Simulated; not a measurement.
Values are calculated unless marked as measured or tabulated.
Problem. Valence configurations of the protactinium ion Pa3+ (all share [Rn]). Level of theory: non-relativistic Kohn-Sham, SCAN, spin-polarised, spherical densities, point nucleus; open shells are filled with parallel spins first (spin-orbit coupling, left out, can overturn this in heavy ions); meta-GGA in the generalised Kohn-Sham scheme; relativity is left out, which matters for an element this heavy (a radial shooting solver on a logarithmic mesh with Libxc functionals). Order these by energy: 6d2; 5f1 6d1; 5f1.5 6d0.5; 5f2; 7s1 7p1; 5f1 7p1.

Solution. From the lowest, in eV above it: 5f2 0.000; 5f1.5 6d0.5 3.980; 5f1 6d1 8.447; 5f1 7p1 17.497; 6d2 18.874; 7s1 7p1 35.489. NIST lists [Rn] 5f2 as the ground configuration; this level of theory agrees among the configurations tried. The energies are those of spherical high-spin densities, not of single terms. No valid solution was reached for [Rn] 5f1 7s1; [Rn] 7s2; [Rn] 7p2. Relativity is left out, which favours d and f over s occupation in heavy atoms.

Cost: 9 timed runs behind this (3 unconverged or failed) lasted 0.24 to 2.3 s of wall time each (median 0.28 s), on one thread (processor not recorded).
